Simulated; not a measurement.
Reaction (ligand exchange at the Si–C bond): `C[SiH2]C(O)O` + `[SH][Ti]([Cl])([Cl])[Cl]` → `C[SiH2][S][Ti]([Cl])([Cl])[Cl]` + `OCO`

Computed with an electronic-structure code on PBE0-D4/def2-TZVP structures; ΔE is electronic, products minus reactants. CCSD(T)/CBS is the MP2 limit (def2-TZVPP, def2-QZVPP) plus CCSD(T) − MP2 in def2-TZVPP, frozen cores. This one scheme is used for every species. DFT in def2-TZVPP. B3LYP here is the variant with VWN-RPA as its local correlation; programs differ in this. For Ti outer-core shells are correlated without core-valence functions, which leaves a few kJ/mol of doubt a bond. Scalar relativity is left out up to krypton. One conformer a species, not always the lowest.

Question: Is it downhill or uphill in electronic energy at CCSD(T)/CBS, and by how much? (Best estimate.)

Answer: Computed: Downhill: ΔE = -27.0 kcal/mol.

Question: What do these levels give: PBE-D4, B3LYP-D4, ωB97M-V, PBE, r2SCAN, PBE0, B3LYP, HF/def2-TZVPP, CCSD(T)/def2-TZVPP, HF/def2-QZVPP, MP2/CBS(def2), CCSD/CBS(def2)? (An estimate is asked.)

Answer: The calculation gave: PBE-D4 -25.1, B3LYP-D4 -25.6, ωB97M-V -24.8, PBE -23.3, r2SCAN -25.0, PBE0 -24.6, B3LYP -22.6, HF/def2-TZVPP -24.8, CCSD(T)/def2-TZVPP -26.1, HF/def2-QZVPP -24.7, MP2/CBS(def2) -29.9, CCSD/CBS(def2) -26.1 kcal/mol.

Largest T1 diagnostic among the species: 0.026, so the coupled-cluster value is less sure than usual.

In def2-TZVPP, CCSD(T) changes the Hartree–Fock value by −1.3 kcal/mol (the triples alone add −0.9 kcal/mol) and MP2 changes it by −4.2 kcal/mol. From PBE to PBE0 (25 % exact exchange), in def2-TZVPP and without D4, ΔE moves by −1.4 kcal/mol.

Wall-clock times of runs on species here (6 to 13 atoms): PBE-D4/def2-TZVPP single point (4 runs), 1.1 to 6.5 s each on 2 to 4 threads, plus one NVIDIA H100 GPU for one of the runs; PBE0-D4/def2-TZVP vibrational analysis (2 runs), 3.6 to 3.7 min each on 3 to 4 threads, plus one NVIDIA H100 GPU for one of the runs. They ran on AMD EPYC 7R13 or Intel Xeon Platinum 8488C (where recorded). Some hosts and some GPUs were shared, and the program was a development build.
